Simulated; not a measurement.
F, 9 electrons, occupied as [He] 2s2 2p(up 2.5, down 2.5) (fractional occupations, a model configuration). Calculated with a radial shooting solver on a logarithmic mesh with Libxc functionals: scalar-relativistic Kohn-Sham, PBE, spin-polarised, spherical densities, point nucleus.

Radial electron density D(r) = 4 pi r^2 rho(r):

```
   r/bohr * D(r) (the largest magnitude, 9.7, reaches the edge; | marks zero)
 0.006189 |*
 0.006867 |*
 0.007681 | *
 0.008523 | *
 0.009457 | *
  0.01049 |  *
  0.01164 |   *
  0.01302 |   *
  0.01445 |    *
  0.01604 |     *
  0.01779 |      *
  0.01974 |        *
  0.02191 |         *
   0.0245 |           *
  0.02719 |              *
  0.03017 |                *
  0.03347 |                   *
  0.03714 |                      *
  0.04155 |                         *
   0.0461 |                             *
  0.05115 |                                 *
  0.05676 |                                    *
  0.06298 |                                        *
  0.07044 |                                            *
  0.07816 |                                                *
  0.08673 |                                                  *
  0.09623 |                                                     *
   0.1068 |                                                      *
   0.1194 |                                                      *
   0.1325 |                                                     *
   0.1471 |                                                   *
   0.1632 |                                                *
   0.1811 |                                            *
   0.2009 |                                       *
   0.2247 |                                  *
   0.2493 |                              *
   0.2767 |                          *
    0.307 |                        *
   0.3406 |                       *
    0.381 |                       *
   0.4228 |                        *
   0.4691 |                          *
   0.5205 |                             *
   0.5775 |                               *
    0.646 |                                 *
   0.7168 |                                  *
   0.7954 |                                  *
   0.8825 |                                *
   0.9792 |                             *
    1.095 |                         *
    1.215 |                     *
    1.349 |                 *
    1.496 |             *
     1.66 |         *
    1.842 |       *
    2.061 |    *
    2.287 |  *
    2.537 | *
    2.815 |*
    3.124 |*
    3.494 *
    3.877 *
    4.302 *
```

D(r) has 2 maxima, at r = 0.116, 0.728 bohr, and minima at 0.357 bohr, inside which lie 2.21 electrons.

The calculation behind this took 0.12 s of wall time on one thread (processor not recorded).
